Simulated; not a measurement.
`N[SiH2]C(O)=[Se]` + H₂Se → `N[SiH2][SeH]` + `OC=[Se]`  (ligand exchange at the Si–C bond)

Calculated with an electronic-structure code (gas phase, PBE0-D4/def2-TZVP geometries, no zero-point term in ΔE). CCSD(T)/CBS is the MP2 limit (def2-TZVPP, def2-QZVPP) plus CCSD(T) − MP2 in def2-TZVPP, frozen cores. DFT in def2-TZVPP. For Se outer-core shells are correlated without core-valence functions, which leaves a few kJ/mol of doubt a bond. Scalar relativity is left out up to krypton. One conformer a species, not always the lowest.

`N[SiH2]C(O)=[Se]`:

Z-matrix (Å, degrees):
```
Si
C 1 1.901
N 1 1.701 2 107.2
H 1 1.485 2 110.3 3 -119.6
H 1 1.492 2 103.7 3 125.0
Se 2 1.776 1 122.5 3 -23.8
O 2 1.324 1 114.4 3 159.6
H 3 1.008 1 119.4 2 38.1
H 3 1.006 1 122.0 2 -170.2
H 7 0.973 2 108.5 1 176.3
```

H₂Se:

```xyz
3

Se   -0.533    0.422   -0.079
H     0.546   -0.044   -0.956
H    -0.014   -0.378    1.035
```

`N[SiH2][SeH]`:

```xyz
8

N     1.146   -0.274   -0.674
Si   -0.260    0.569   -0.184
Se   -1.144    0.076    1.873
H     1.981   -0.237   -0.110
H     1.051   -1.175   -1.114
H    -1.280    0.310   -1.228
H     0.047    2.012   -0.041
H    -1.541   -1.282    1.478
```

`OC=[Se]`:

```xyz
5

O     0.597   -0.819   -0.105
C    -0.164    0.237    0.146
Se   -0.492    0.846    1.757
H     0.644   -0.980   -1.056
H    -0.585    0.716   -0.741
```

(1) Is it downhill or uphill in electronic energy at CCSD(T)/CBS, and by how much? (Estimate.)

(2) What do these levels give: LDA (SPW92), B97M-V, B2PLYP, revPBE, r2SCAN, CCSD/def2-SVP? (Estimate.)

Largest T1 diagnostic among the species: 0.017.

Answers

(1) The calculation gave: Downhill: ΔE = -43.0 kJ/mol.

(2) The program gave: LDA (SPW92) -36.4, B97M-V -40.7, B2PLYP -44.2, revPBE -51.0, r2SCAN -44.5, CCSD/def2-SVP -35.6 kJ/mol.

The D4 term adds +6.0 kJ/mol with B3LYP and +3.3 kJ/mol with PBE0; it sums over pairs of atoms, weighted by their polarisabilities, and B3LYP, whose exchange is more repulsive, gets the larger term. At CCSD(T), def2-SVP lies +9.5 kJ/mol from the extrapolated value and def2-TZVPP +2.5 kJ/mol.

B3LYP here is the variant with VWN-RPA as its local correlation; programs differ in this.

Wall times of runs on species here (3 to 10 atoms): PBE0-D4/def2-TZVPP single point (4 runs), 0.56 to 3.9 s each; CCSD(T)/def2-SVP single point (4 runs), 0.51 to 10 s each; B97M-V/def2-TZVPP single point (4 runs), 2.3 to 11 s each; MP2/def2-QZVPP single point (3 runs), 9 to 33 s each; CCSD(T)/def2-TZVPP single point (4 runs), 1.4 s to 4.1 min each; PBE0-D4/def2-TZVP vibrational analysis (4 runs), 4.5 s to 3 min each. They ran on 2 to 4 threads of various AMD EPYC and Arm Neoverse processors. The hosts were shared with other jobs. The program was a development build.
